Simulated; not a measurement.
Reaction (substitution at a C–N bond): `CNC(C)=N` + `P[SeH]` → `C[Se]P` + `CC(=N)N`

Program: an electronic-structure code. Geometries: PBE0-D4/def2-TZVP. ΔE: electronic, gas phase. CCSD(T)/CBS adds triple-zeta CCSD(T) − MP2 to the extrapolated MP2 energy (def2 sets, frozen cores). Functionals use def2-TZVPP. B3LYP here is the variant with VWN-RPA as its local correlation; programs differ in this. For Se outer-core shells are correlated without core-valence functions, which leaves a few kJ/mol of doubt a bond. Scalar relativity is left out up to krypton. Each species was taken in one conformer, which may not be the lowest.

`CNC(C)=N`:

Z-matrix (Å, degrees):
```
C
N 1 1.439
H 1 1.090 2 109.0
H 1 1.096 2 112.3 3 121.4
H 1 1.091 2 109.7 3 -119.4
C 2 1.363 1 120.7 3 175.7
H 2 1.004 1 117.8 3 -28.2
N 6 1.277 2 119.7 1 -8.0
C 6 1.505 2 114.1 1 173.0
H 8 1.014 6 110.2 2 -177.1
H 9 1.089 6 110.6 2 175.3
H 9 1.094 6 110.6 2 -64.7
H 9 1.093 6 110.8 2 54.7
```

`P[SeH]`:

Z-matrix (Å, degrees):
```
P
Se 1 2.263
H 1 1.419 2 96.7
H 1 1.419 2 96.7 3 -93.8
H 2 1.468 1 92.8 3 -133.1
```

`C[Se]P`:

Z-matrix (Å, degrees):
```
C
Se 1 1.952
H 1 1.088 2 110.3
H 1 1.088 2 110.4 3 122.7
H 1 1.090 2 106.0 3 -118.6
P 2 2.253 1 96.8 3 -60.6
H 6 1.419 2 97.7 1 133.4
H 6 1.419 2 97.8 1 -132.2
```

`CC(=N)N`:

Cartesian coordinates in Å:
```
C 1.035 -0.610 0.350
C -0.006 0.297 -0.233
N 0.352 1.318 -0.903
N -1.300 -0.118 -0.015
H 2.022 -0.235 0.089
H 0.945 -0.654 1.439
H 0.919 -1.626 -0.035
H -0.454 1.842 -1.244
H -2.039 0.541 -0.191
H -1.473 -0.757 0.742
```

Q: Is it downhill or uphill in electronic energy at CCSD(T)/CBS, and by how much? (Best estimate.)

A: The calculation gave: Downhill: ΔE = -0.19 eV.

Q: What do these levels give: PBE0-D4, B3LYP-D4, ωB97X-V, ωB97M-V, B2PLYP, PBE, r2SCAN, PBE0, B3LYP, MP2/def2-TZVPP, HF/def2-QZVPP, SCS-MP2/def2-QZVPP? (Best estimate.)

A: The calculation gave: PBE0-D4 -0.17, B3LYP-D4 -0.17, ωB97X-V -0.15, ωB97M-V -0.16, B2PLYP -0.19, PBE -0.19, r2SCAN -0.19, PBE0 -0.17, B3LYP -0.17, MP2/def2-TZVPP -0.22, HF/def2-QZVPP -0.14, SCS-MP2/def2-QZVPP -0.20 eV.

Largest T1 diagnostic among the species: 0.012.

In def2-TZVPP, CCSD(T) changes the Hartree–Fock value by −0.04 eV (the triples alone add −0.01 eV) and MP2 changes it by −0.08 eV.

Wall times of runs on species here (5 to 13 atoms): PBE0-D4/def2-TZVPP single point (4 runs), 1.6 to 3.8 s each on 2 to 4 threads; wB97X-V/def2-TZVPP single point (4 runs), 3.8 to 9.5 s each on 2 to 4 threads; wB97M-V/def2-TZVPP single point (4 runs), 6 to 14 s each on 2 to 4 threads; MP2/def2-QZVPP single point (4 runs), 8.5 to 25 s each on 2 to 4 threads; PBE0-D4/def2-TZVP relaxation (4 runs), 12 to 35 s each on 2 to 4 threads; PBE0-D4/def2-TZVP vibrational analysis (3 runs), 38 s to 2.2 min each on 2 threads. They ran on various Arm Neoverse and Intel Xeon processors. The hosts were shared with other jobs. The program was a development build.
